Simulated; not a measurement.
Reactions of CH$_{4}$F$_{2}$GeS (`C[S][GeH]([F])[F]`).

Computed with an electronic-structure code on PBE0-D4/def2-TZVP structures; ΔE is electronic, products minus reactants. CBS: MP2 limit from def2 TZ/QZ plus the TZ coupled-cluster correction, frozen cores. This one scheme is used for every species, atoms too. Functionals use def2-TZVPP. Open shells (•) are unrestricted, without spin–orbit coupling. Spin–orbit coupling would lower the free atoms: a little for C, F, S; clearly for Ge. Bonds to Ge are less sure, by a few kJ/mol each and by 10 to 20 or more in all where they break to atoms, as the def2 sets lack core-valence functions. Scalar relativity is left out up to krypton. Each species was taken in one conformer, which may not be the lowest.

```tsv
reaction	CCSD(T)/CBS(def2) (eV)
`C[S][GeH]([F])[F]` → `[F][Ge][F]` + CH₃SH	?
`C[S][GeH]([F])[F]` → C• + 2 F• + Ge• + 4 H• + S•	32.72
`C[S][GeH]([F])[F]` + CH₃OH → `C[O][GeH]([F])[S]C` + H–F	0.17
`C[S][GeH]([F])[F]` + H–F → `[F][GeH]([F])[F]` + CH₃SH	-0.12
`C[S][GeH]([F])[F]` + NH₃ → `C[S][GeH]([NH2])[F]` + H–F	0.44
`C[S][GeH]([F])[F]` → F₂ + `C[S][GeH]`	7.85
`C[S][GeH]([F])[F]` + H₂ → `[F][GeH2][F]` + CH₃SH	?
`C[S][GeH]([F])[F]` + CH₃NH₂ → `C[NH][GeH]([F])[F]` + CH₃SH	?
`C[S][GeH]([F])[F]` → F• + `C[S][GeH][F]`•	5.79
`C[S][GeH]([F])[F]` + H₂O → `[OH][GeH]([F])[F]` + CH₃SH	0.05
```

**Question.** Fill in the missing values. (Best estimate.)

**Answer.** The calculation gave: `C[S][GeH]([F])[F]` → `[F][Ge][F]` + CH₃SH: +0.85 eV; `C[S][GeH]([F])[F]` + H₂ → `[F][GeH2][F]` + CH₃SH: +0.35 eV; `C[S][GeH]([F])[F]` + CH₃NH₂ → `C[NH][GeH]([F])[F]` + CH₃SH: +0.21 eV.

Largest T1 diagnostic: 0.015, for `[F][Ge][F]`.

Wall times of runs on species here (2 to 13 atoms): PBE0-D4/def2-TZVPP single point (18 runs), 0.05 to 7.5 s each on 2 to 4 threads, plus one NVIDIA H100 GPU for one of the runs; PBE0-D4/def2-TZVP vibrational analysis (16 runs), 0.15 s to 1.9 min each on 2 to 4 threads, plus one NVIDIA H100 GPU for one of the runs. They ran on various AMD EPYC, Arm Neoverse and Intel Xeon processors (where recorded). Some hosts and some GPUs were shared with other jobs. The program was a development build.
